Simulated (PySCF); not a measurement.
# Two-component Hartree-Fock for Bk(71+) (berkelium, charge +71)

Start: [Ar] 3d8; 3d3/2 filled at m_j = -3/2, -1/2, +1/2, +3/2; 3d5/2 filled at m_j = -1/2, +1/2, +3/2, +5/2. Calculated with PySCF 2.14 in an even-tempered Gaussian basis (15 s from 26 bohr⁻², ratio 2.8; 13 p from 34 bohr⁻², ratio 2.8; 8 d from 34 bohr⁻², ratio 2.8; 3 f from 120 bohr⁻², ratio 3): generalised Hartree-Fock with the X2C-1e Hamiltonian and a Gaussian nucleus; one run each with spin-orbit coupling (SO) switched off, then screened by Boettger's factors.

| spinor shell | electrons | ε, spin-free (eV) | ε, screened SO (eV) | weight of nominal j (screened SO) | rms radius, screened SO (bohr) |
| --- | --- | --- | --- | --- | --- |
| 1s1/2 | 2 | -137611.4 | -137500.6 | 1.000 | 0.0140 |
| 2s1/2 | 2 | -30499.0 | -30462.6 | 1.000 | 0.0568 |
| 2p1/2 | 2 | -25861.4 | -29617.2 | 1.000 | 0.0473 |
| 2p3/2 | 4 | -25861.4 | -24577.8 | 1.000 | 0.0574 |
| 3s1/2 | 2 | -11279.4 | -11268.6 | 1.000 | 0.142 |
| 3p1/2 | 2 | -9962.2 | -10911.3 | 1.000 | 0.134 |
| 3d3/2 | 4 | -8978.2 | -9126.4 | 0.999 | 0.131 |
| 3d5/2 | 4 | -8978.2 | -8872.4 | 0.999 | 0.135 |

(1) Where does 3p3/2 lie, and what is the 3p spin-orbit splitting (screened SO)?

```json
{"quantity": "E (hartree)", "spin-free": "-26938.22289", "screened SO": "-27062.84839"}
{"quantity": "M_J", "spin-free": "4", "screened SO": "4"}
{"quantity": "⟨J²⟩", "spin-free": "20.000", "screened SO": "20.000"}
{"quantity": "⟨L²⟩", "spin-free": "12.000", "screened SO": "13.572"}
{"quantity": "⟨S²⟩", "spin-free": "2.000", "screened SO": "1.878"}
```

Each row is a mean over spinors that exchange with the open shell spreads, by up to 51.793 eV (3p3/2).

Breit and QED terms are absent; they matter most for the inner s and p1/2 levels.

Densities and radii are taken from the X2C orbitals without a picture-change correction, which distorts them close to the nucleus.

Without spin-orbit coupling the j labels of p, d and f shells carry no meaning; the spin-free column gives the mean over the occupied spinors of each nl shell.

## Answers

(1) At -9626.4 eV, 1284.9 eV above 3p1/2.

Timing: of two timed runs behind this, the shorter needed 7.6 s of wall time and the longer 15 s, on one thread of Arm Neoverse N1. The hosts were shared with other jobs, which can slow a run. Work shared with other runs, such as the integrals, isn't counted.
